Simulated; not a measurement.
Reactions of Cl₃GeH₃Si, SMILES `Cl[Si](Cl)(Cl)[GeH3]`.

Calculated with an electronic-structure code (gas phase, PBE0-D4/def2-TZVP geometries, no zero-point term in ΔE). CBS: MP2 limit from def2 TZ/QZ plus the TZ coupled-cluster correction, frozen cores. This one scheme is used for every species. DFT in def2-TZVPP. def2 core potentials past Kr. For Ge, Sn outer-core shells are correlated without core-valence functions, which leaves a few kJ/mol of doubt a bond. Scalar relativity is left out up to krypton. One conformer a species, not always the lowest.

```csv
reaction,ωB97X-V (kJ/mol)
`Cl[Si](Cl)(Cl)[GeH3]` + H–F → `F[Si](Cl)(Cl)[GeH3]` + HCl,-46
`Cl[Si](Cl)(Cl)[GeH3]` + `CC(C)N` → `CC(C)N[Si](Cl)(Cl)Cl` + GeH₄,-62
`Cl[Si](Cl)(Cl)[GeH3]` + H₂O → `O[Si](Cl)(Cl)Cl` + GeH₄,-93
`Cl[Si](Cl)(Cl)[GeH3]` → `[Cl][GeH3]` + `Cl[Si]Cl`,197
`Cl[Si](Cl)(Cl)[GeH3]` + `S[SiH2]Cl` → `Cl[SiH2]S[Si](Cl)(Cl)Cl` + GeH₄,-44
`Cl[Si](Cl)(Cl)[GeH3]` + `CSS` → `CS[S][GeH3]` + `Cl[SiH](Cl)Cl`,-29
`Cl[Si](Cl)(Cl)[GeH3]` + `S[S][GeH3]` → `[GeH3][S][GeH3]` + `S[Si](Cl)(Cl)Cl`,-129
`Cl[Si](Cl)(Cl)[GeH3]` + `OB(O)O` → `OB(O)O[Si](Cl)(Cl)Cl` + GeH₄,-92
`Cl[Si](Cl)(Cl)[GeH3]` + `FC(F)(F)[O][SnH3]` → `FC(F)(F)[O][GeH3]` + `Cl[Si](Cl)(Cl)[SnH3]`,0
`Cl[Si](Cl)(Cl)[GeH3]` + `O[SiH](O)F` → `O[SiH](F)[O][GeH3]` + `Cl[SiH](Cl)Cl`,-25
```

Task: Give the CCSD(T)/CBS values in the same order. (Estimate.)

Result: the program gave: -41, -59, -86, 192, -45, -30, -130, -89, 1, -21 kJ/mol.

Largest T1 diagnostic: 0.013, for `FC(F)(F)[O][SnH3]`.

Wall-clock times of runs on species here (2 to 16 atoms): PBE0-D4/def2-TZVPP single point (26 runs), 0.15 to 12 s each on 2 to 4 threads, plus one NVIDIA H100 GPU for 3 of the runs; PBE0-D4/def2-TZVP vibrational analysis (23 runs), 0.8 s to 6.9 min each on 2 to 4 threads, plus one NVIDIA H100 GPU for one of the runs. They ran on various AMD EPYC, Arm Neoverse and Intel Xeon processors (where recorded). Some hosts and some GPUs were shared with other jobs. The program was a development build.
